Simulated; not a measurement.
Reactions of ClGeH5O2Si, SMILES `[OH][GeH2][SiH](O)Cl`.

Gas-phase electronic energies from the program, PBE0-D4/def2-TZVP geometries. CBS: MP2 limit from def2 TZ/QZ plus the TZ coupled-cluster correction, frozen cores. This one scheme is used for every species. No spin–orbit coupling; open shells (•) take unrestricted orbitals. For Br, Ge outer-core shells are correlated without core-valence functions, which leaves a few kJ/mol of doubt a bond. Scalar relativity is left out up to krypton. One conformer a species, not always the lowest.

(1) Order these by ΔE at CCSD(T)/CBS, lowest first. (Estimate.)
A. `[OH][GeH2][SiH](O)Cl` + HBr → `O[SiH](Cl)Br` + `[OH][GeH3]`
B. `[OH][GeH2][SiH](O)Cl` + `O[SiH](O)S` → `O[SiH](O)S[SiH](O)Cl` + `[OH][GeH3]`
C. `[OH][GeH2][SiH](O)Cl` → `[OH][GeH2]`• + `O[SiH]Cl`•
D. `[OH][GeH2][SiH](O)Cl` → `[OH][GeH3]` + `O[Si]Cl`
E. `[OH][GeH2][SiH](O)Cl` → `[OH][Ge]([OH])([SiH3])[Cl]`
F. `[OH][GeH2][SiH](O)Cl` + CH₃OH → `CO[SiH](O)[GeH2][OH]` + HCl
G. `[OH][GeH2][SiH](O)Cl` → `[OH][GeH2][OH]` + `[SiH]Cl`
H. `[OH][GeH2][SiH](O)Cl` + `C[SiH3]` → `C[SiH2][SiH](O)Cl` + `[OH][GeH3]`

Largest T1 diagnostic: 0.015, for `[OH][GeH2]`•.

## Answers

(1) A (-21.2 kcal/mol), B (-15.7 kcal/mol), F (-0.9 kcal/mol), H (+4.0 kcal/mol), E (+13.2 kcal/mol), D (+34.9 kcal/mol), G (+64.3 kcal/mol), C (+78.0 kcal/mol).

Wall times of runs on species here (2 to 14 atoms): PBE0-D4/def2-TZVP relaxation (17 runs), 0.65 to 64 s each on 2 to 4 threads, plus one NVIDIA H100 GPU for 2 of the runs; PBE0-D4/def2-TZVP vibrational analysis (15 runs), 1.5 s to 3.6 min each on 2 to 4 threads. They ran on various AMD EPYC, Arm Neoverse and Intel Xeon processors (where recorded). Some hosts and some GPUs were shared, and the program was a development build.
